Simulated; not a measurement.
System: C$_{2}$H$_{5}$I, charge 0, singlet. C2H5I (iodoethane, SMILES CCI).
B3LYP-D3(BJ)/def2-TZVP minimum from the program:
```
C
H 1 1.0857
H 1 1.0857 2 109.58
C 1 1.5118 2 112.87 3 -126.71
H 4 1.0897 1 111.48 2 -56.98
H 4 1.0897 5 108.25 1 122.97
H 4 1.0946 5 108.13 6 116.92
I 1 2.1782 2 104.39 3 111.32
```
Charge 0, spin multiplicity 1.

Atomisation energy term by term, kcal/mol (programs: the program). UHF or UKS for unpaired electrons; spin-orbit terms are left out. Correlated methods leave the cores frozen (noble-gas shells, and filled d and f shells in the p block). Past Kr the def2 sets carry scalar-relativistic core potentials. CBS(X,Y): correlation extrapolated as X^-3, Hartree-Fock from the larger set. A bracket is a step between two methods taken in the basis named. Where a partner has so few electrons that a lower coupled-cluster level is exact, that level stands in. Spin-orbit terms, left out, reach several kcal/mol for Br and I, and more for heavier atoms.

```
term                                                basis  kcal/mol
-----------------------  --------------------------------  --------
Hartree-Fock                                   def2-QZVPP    500.54
CCSD correlation               CBS(def2-TZVPP,def2-QZVPP)    157.34
(T)                            CBS(def2-TZVPP,def2-QZVPP)      9.56
CCSDT(Q) - CCSD(T)                               def2-SVP      0.32
minus zero-point energy  B3LYP-D3(BJ)/def2-TZVP, harmonic    -41.00
sum: D0                                                       626.8
```
